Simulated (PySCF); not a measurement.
Zr(C5H4Me)F3, C6H7F3Zr (singlet state).
Z-matrix (Å and degrees, PBE0-D3(BJ)/def2-SVP geometry), rows numbered from 1:
```
Zr
C   1  2.5205
C   2  1.4956  1  119.42
C   2  1.4199  1   73.20  3   123.08
C   4  1.4168  1   73.44  2  -115.58
C   5  1.4159  1   73.75  4  -114.71
C   6  1.4157  1   73.67  5  -114.83
H   3  1.0995  2  111.42  1   -57.78
H   3  1.1020  2  110.43  1  -177.27
H   3  1.0994  2  111.50  1    63.27
H   4  1.0901  1  117.43  2   122.12
H   5  1.0902  1  117.34  4   122.79
H   6  1.0899  1  117.42  5   122.33
H   7  1.0903  1  117.37  2  -121.86
F   1  1.9175  2   93.02  4   170.68
F   1  1.9173  2   98.91  4    63.94
F   1  1.9151  2  141.91  4   -67.23
```

NICS = −σ at a ghost point: NICS(0) at the centroid of the ring atoms, NICS(1) 1 Å to either side along the normal of their mean plane, zz for the tensor component along that normal. Level: GIAO PBE0/pcSseg-1 (def2-TZVP on Zr) (PySCF, non-relativistic apart from core potentials, gas phase) on the PBE0-D3(BJ)/def2-SVP geometry, one conformer. Atoms past krypton carry core potentials. Spin–orbit coupling is left out although an atom past zinc is present.

Ring bond lengths (Å), with Mayer bond orders in brackets: C2–C4 1.420 (1.22), C4–C5 1.417 (1.24), C5–C6 1.416 (1.24), C6–C7 1.416 (1.24), C7–C2 1.422 (1.22).

Problem. What do the NICS probes read (ppm)?

Solution. 
```csv
ring,type,NICS(0),"NICS(1), two faces","NICS(1)zz, two faces",rms pucker (Å),"centre to ring atoms, mean (Å)"
C2–C4–C5–C6–C7,5-membered carbocycle,-16.5,-10.7 / -25.2,-28.6 / -36.6,0.00,1.21
```

Problem. What do they say, and how far can they be read as aromaticity?

Solution. 
- C2–C4–C5–C6–C7: mean NICS(1)zz -32.6 ppm, shielded. C2, C4, C5, C6, C7 have four or more neighbours, and the NICS criterion for π rings isn't applied. The two faces differ by 8.0 ppm, so no symmetry operation interchanges them.

Problem. How do the values depend on the level or the medium?

Solution. 
| level | NICS(0), C2–C4–C5–C6–C7 | mean NICS(1)zz, C2–C4–C5–C6–C7 |
| --- | --- | --- |
| PBE0/pcSseg-1 (def2-TZVP on Zr), gas | -16.5 | -32.6 |
| wB97X-D/pcSseg-1 (def2-TZVP on Zr), gas | -16.4 | -33.2 |

The geometry is the same throughout.

Wall time of the runs with 17 atoms in the input: PBE0/pcSseg-1 Zr:def2-TZVP NMR shielding, 2 min; wB97X-D/pcSseg-1 Zr:def2-TZVP NMR shielding, 2.1 min. They ran on one thread of Arm Neoverse N1. This isn't a like-for-like benchmark. The machines were shared with other jobs.
